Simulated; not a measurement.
Reactions of `C#C[O][SbH2]`.

Isolated molecules relaxed with PBE0-D4/def2-TZVP; ΔE leaves out vibrations. CCSD(T)/CBS adds triple-zeta CCSD(T) − MP2 to the extrapolated MP2 energy (def2 sets, frozen cores). This one scheme is used for every species. DFT in def2-TZVPP. Open shells (•) are unrestricted, without spin–orbit coupling. def2 core potentials past Kr. For Ga, Ge, Sb outer-core shells are correlated without core-valence functions, which leaves a few kJ/mol of doubt a bond. Scalar relativity is left out up to krypton. One conformer a species, not always the lowest.

| reaction | r2SCAN-D4 (eV) |
| --- | --- |
| `C#C[O][SbH2]` + `[OH][GaH2]` → `[GaH2][O][SbH2]` + `C#CO` | 0.20 |
| `C#C[O][SbH2]` + `CBCC` → `CB[CH2][SbH2]` + `C#COC` | 0.44 |
| `C#C[O][SbH2]` → `C#C[O]`• + `[SbH2]`• | 1.28 |
| `C#C[O][SbH2]` + `N[SiH3]` → `N[SiH2][SbH2]` + `C#CO` | -0.14 |
| `C#C[O][SbH2]` + `CC(C)[SiH3]` → `C[CH](C)[SbH2]` + `C#CO[SiH3]` | -0.50 |
| `C#C[O][SbH2]` + `F[SiH2]OP` → `P[O][SbH2]` + `C#CO[SiH2]F` | 0.31 |
| `C#C[O][SbH2]` + ethanol → `[OH][SbH2]` + `C#COCC` | 0.07 |
| `C#C[O][SbH2]` + H₂ → stibine + `C#CO` | 0.01 |
| `C#C[O][SbH2]` + `[F][GeH]([F])[F]` → `C#[C][Ge]([F])([F])[F]` + `[OH][SbH2]` | -0.72 |
| `C#C[O][SbH2]` + `N[SiH3]` → `[SiH3][NH][SbH2]` + `C#CO` | 0.35 |

(1) Give the CCSD(T)/CBS values in the same order. (An estimate is asked.)

Largest T1 diagnostic: 0.023, for `C#C[O]`•.

Results:

(1) Computed: 0.15, 0.39, 1.83, -0.16, -0.62, 0.26, 0.06, 0.00, -0.93, 0.27 eV.

Wall times of runs on species here (2 to 14 atoms): PBE0-D4/def2-TZVPP single point (25 runs), 0.05 to 11 s each; PBE0-D4/def2-TZVP vibrational analysis (22 runs), 0.15 s to 4.3 min each. They ran on 2 to 4 threads of various AMD EPYC, Arm Neoverse and Intel Xeon processors (where recorded). Some hosts were shared with other jobs. The program was a development build.
